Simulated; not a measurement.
Reactions of C3H8Sn (`C[CH2][Sn][CH3]`).

Isolated molecules relaxed with PBE0-D4/def2-TZVP; ΔE leaves out vibrations. CCSD(T)/CBS adds triple-zeta CCSD(T) − MP2 to the extrapolated MP2 energy (def2 sets, frozen cores). This one scheme is used for every species, atoms too. For atomizations the MP2-based limit and the directly extrapolated one differ by several kJ/mol either way, and by 10 to 25 for some Ge, Se and Sn compounds, so smaller differences from it don't rank the levels. Functionals use def2-TZVPP. B3LYP here is the variant with VWN-RPA as its local correlation; programs differ in this. Open shells (•) are unrestricted, without spin–orbit coupling. Spin–orbit coupling would lower the free atoms: a little for C; strongly for Sn. Elements past krypton have def2 core potentials. For Br, Sn outer-core shells are correlated without core-valence functions, so the limit isn't a true one: a few kJ/mol of doubt a bond, and 10 to 20 or more in all where bonds break to atoms. Scalar relativity is left out up to krypton. One conformer a species, not always the lowest.

```tsv
reaction	CCSD(T)/CBS(def2) (kcal/mol)
`C[CH2][Sn][CH3]` + HBr → `C[CH2][Sn][Br]` + CH₄	-45.7
`C[CH2][Sn][CH3]` + HBr → `[CH3][Sn][Br]` + ethane	-46.1
`C[CH2][Sn][CH3]` + `CO[SiH2]C#N` → `C[O][Sn][CH3]` + `CC[SiH2]C#N`	-2.2
`C[CH2][Sn][CH3]` + CH₃OH → `C[O][Sn][CH3]` + ethane	?
`C[CH2][Sn][CH3]` + `OC(O)(S)S` → `C[CH2][Sn][OH]` + `CC(O)(S)S`	?
`C[CH2][Sn][CH3]` → `[CH3][Sn][CH3]` + `[CH2]` (triplet)	?
`C[CH2][Sn][CH3]` + NH₃ → `C[CH2][Sn][NH2]` + CH₄	-19.0
`C[CH2][Sn][CH3]` + HCl → `C[CH2][Sn][Cl]` + CH₄	-41.6
`C[CH2][Sn][CH3]` → 3 C• + 8 H• + Sn•	1026.3
`C[CH2][Sn][CH3]` → `C=[CH][SnH2][CH3]`	15.4
```

Task: Fill in the missing values. (An estimate is asked.)

Result: the program gave: `C[CH2][Sn][CH3]` + CH₃OH → `C[O][Sn][CH3]` + ethane: -25.3 kcal/mol; `C[CH2][Sn][CH3]` + `OC(O)(S)S` → `C[CH2][Sn][OH]` + `CC(O)(S)S`: -30.4 kcal/mol; `C[CH2][Sn][CH3]` → `[CH3][Sn][CH3]` + `[CH2]` (triplet): +101.0 kcal/mol.

Largest T1 diagnostic: 0.017, for `C[O][Sn][CH3]`.

Wall-clock times of runs on species here (2 to 12 atoms): PBE0-D4/def2-TZVPP single point (20 runs), 0.2 to 8.5 s each on 2 to 4 threads; PBE0-D4/def2-TZVP vibrational analysis (19 runs), 1.5 s to 3.2 min each on 2 to 4 threads, plus one NVIDIA H100 GPU for 2 of the runs. They ran on various AMD EPYC, Arm Neoverse and Intel Xeon processors (where recorded). Some hosts and some GPUs were shared, so the times are rough. The program was a development build.
